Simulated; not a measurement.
`CB[SiH2]N` + `COB(F)Cl` → `CCOB(F)Cl` + `B[SiH2]N`  (formal exchange of groups at a C–B bond)

Isolated molecules relaxed with PBE0-D4/def2-TZVP; ΔE leaves out vibrations. CBS: MP2 limit from def2 TZ/QZ plus the TZ coupled-cluster correction, frozen cores. Functionals use def2-TZVPP. Each species was taken in one conformer, which may not be the lowest.

(1) Is it downhill or uphill in electronic energy at CCSD(T)/CBS, and by how much? (Best estimate.)

(2) What do these levels give: r2SCAN-D4, B97M-V, r2SCAN0-D4, CAM-B3LYP-D4, MP2/def2-SVP, HF/def2-QZVPP? (Estimate.)

Largest T1 diagnostic among the species: 0.012.

Answers

(1) The calculation gave: Uphill: ΔE = +34.4 kJ/mol.

(2) The program gave: r2SCAN-D4 40.2, B97M-V 40.9, r2SCAN0-D4 38.9, CAM-B3LYP-D4 36.4, MP2/def2-SVP 30.3, HF/def2-QZVPP 29.1 kJ/mol.

At CCSD(T), def2-SVP lies −6.0 kJ/mol from the extrapolated value and def2-TZVPP −1.5 kJ/mol. From BLYP to BHLYP (50 % exact exchange), in def2-TZVPP and without D4, ΔE moves by −5.7 kJ/mol.

Wall-clock times of runs on species here: CCSD(T)/def2-TZVPP single point (4 runs), 33 s to 9.4 min each. They ran on 2 to 4 threads of various AMD EPYC and Arm Neoverse processors (where recorded). Some shared hosts; development build.
